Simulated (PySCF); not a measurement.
Two species compared at the same levels of theory.

First species: C₅H₈F₂O.
InChI=1S/C5H8F2O/c6-3-8-5-2-1-4(5)7/h4-5H,1-3H2/t4-,5-/m1/s1

Second species: fluorosilane, FH₃Si.
Z-matrix (Å and degrees, GFN2-xTB geometry), rows numbered from 1:
```
F 
Si  1  1.6060
H   2  1.4540  1  105.03
H   2  1.4541  1  105.20  3  -119.98
H   2  1.4540  1  105.09  3   120.06
```

Levels: CAM-B3LYP/def2-SVPD for dipole moment, HOMO energy, LUMO energy, HOMO–LUMO gap, static isotropic polarisability and electronic spatial extent ⟨r²⟩ about the centre of nuclear charge; TDDFT CAM-B3LYP/def2-SVPD for lowest singlet excitation; TDA CAM-B3LYP/def2-SVPD for lowest triplet excitation (Tamm–Dancoff). Geometries: GFN2-xTB. Each structure is a single optimised conformer of the isolated species, non-relativistic unless stated; the electronic structure was computed with PySCF and density fitting.

Dipoles, sizes and rotational constants follow the conformer. The torsions of the flexible species, by atom-mapped SMILES:
- `[F:1][CH2:2][O:3][C@@H:4]1[CH2:5][CH2:6][C@H:7]1[F:8]`: F1–C2–O3–C4 72°, C2–O3–C4–C5 -178°

```csv
property,column X,column Y
dipole moment,1.72 D,2.13 D
HOMO energy,-11.34 eV,-9.67 eV
LUMO energy,0.73 eV,1.39 eV
HOMO–LUMO gap,12.07 eV,11.06 eV
lowest singlet excitation,8.13 eV,8.04 eV
lowest triplet excitation (Tamm–Dancoff),7.53 eV,7.78 eV
static isotropic polarisability,27.4 au,63.3 au
electronic spatial extent ⟨r²⟩ about the centre of nuclear charge,126 bohr²,1068 bohr²
```

Task: Which column belongs to which species?

Result: Column X is the second species and column Y the first. The first has 16 atoms and 64 electrons, the second 5 and 26.

Task: How does each property change from the first species to the second?

Result: dipole moment -0.41 D; HOMO energy -1.67 eV; LUMO energy -0.66 eV; HOMO–LUMO gap +1.01 eV; lowest singlet excitation +0.09 eV; lowest triplet excitation (Tamm–Dancoff) -0.25 eV; static isotropic polarisability -35.9 au; electronic spatial extent ⟨r²⟩ about the centre of nuclear charge -942 bohr².

On the first: A dipole of 2.13 D is allowed in C1, and pure rotational transitions are dipole-allowed. The vertical singlet–triplet gap S1 − T1 is 0.26 eV (TDDFT singlet less Tamm–Dancoff triplet; S1: HOMO→LUMO, weight 0.51, beside HOMO→LUMO+1, weight 0.33; T1: HOMO→LUMO+1, weight 0.34, beside HOMO→LUMO, weight 0.32).

On the second: The vertical singlet–triplet gap S1 − T1 is 0.60 eV (TDDFT singlet less Tamm–Dancoff triplet). S1 lies 3.94 eV below the HOMO–LUMO gap.

Of two timed runs behind this (TDDFT CAM-B3LYP/def2-SVPD; inputs of 5 to 16 atoms), the shorter took 2.3 s of wall time and the longer 2.6 min, on one thread of Intel Xeon at 2.5 GHz (where recorded). Some hosts were shared, so the times are rough.
